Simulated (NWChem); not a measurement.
```csv
,SMILES,formula,geometry optimised at
A,F[Si](F)(F)O,SiHOF3,PBE0/def2-SVP
B,[OH][Al]([OH])[SiH3],AlSiH5O2,PBE-D3(BJ)/def2-SVP
C,OB,BH3O,PBE0-D3(BJ)/def2-TZVP
D,CC(=O)O[SiH3],C2H6O2Si,PBE-D3(BJ)/def2-SVP
```

**Question.** Rank by static isotropic polarisability, lowest first, as NWChem gives it at BHandHLYP/6-31+G*. Flexible species stand in one conformer each, which need not be the lowest.

**Answer.** C (17.3 bohr³), A (22.5 bohr³), D (51.3 bohr³), B (56.3 bohr³)
